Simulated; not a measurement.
`C[N](C)[Ga]([OH])[F]` + NH₃ → `C[N](C)[Ga]([NH2])[OH]` + H–F  (ligand exchange at a Ga–F bond)

Isolated molecules relaxed with PBE0-D4/def2-TZVP; ΔE leaves out vibrations. CCSD(T)/CBS is the MP2 limit (def2-TZVPP, def2-QZVPP) plus CCSD(T) − MP2 in def2-TZVPP, frozen cores. This one scheme is used for every species. Functionals use def2-TZVPP. B3LYP here is the variant with VWN-RPA as its local correlation; programs differ in this. For Ga outer-core shells are correlated without core-valence functions, which leaves a few kJ/mol of doubt a bond. Scalar relativity is left out up to krypton. One conformer a species, not always the lowest.

```tsv
level	ΔE (kJ/mol)	difference from CCSD(T)/CBS
PBE-D4	61.7	9.2
r2SCAN-D4	66.9	14.4
PBE0-D4	59.1	6.6
B3LYP-D4	64.4	11.9
ωB97M-V	63.2	10.7
r2SCAN	68.2	15.7
PBE0	63.0	10.5
B3LYP	71.4	18.9
MP2/def2-TZVPP	56.7	4.2
SCS-MP2/def2-TZVPP	62.2	9.7
CCSD/def2-TZVPP	60.5	8.0
CCSD(T)/def2-TZVPP	58.9	6.4
MP2/def2-QZVPP	53.5	1.0
SCS-MP2/def2-QZVPP	59.5	7.0
HF/CBS(def2)	77.3	24.8
MP2/CBS(def2)	50.4	-2.1
CCSD(T)/CBS	52.5	0
```

Largest T1 diagnostic among the species: 0.013.

In def2-TZVPP, CCSD(T) changes the Hartree–Fock value by −17.2 kJ/mol (the triples alone add −1.7 kJ/mol) and MP2 changes it by −19.3 kJ/mol. From PBE to PBE0 (25 % exact exchange), in def2-TZVPP and without D4, ΔE moves by −3.1 kJ/mol.

CCSD(T)/CBS has its own doubt, a few kJ/mol and more with outer-core shells, so smaller differences from it don't rank the levels.

Wall times of runs on species here (2 to 15 atoms): B97M-V/def2-TZVPP single point (2 runs), 0.45 to 1.2 s each on 2 threads; PBE0-D4/def2-TZVP relaxation (4 runs), 0.76 to 27 s each on 2 threads, plus one NVIDIA H100 GPU for 2 of the runs. The processor was AMD EPYC 7R13 (where recorded). Some hosts and some GPUs were shared with other jobs. The program was a development build.
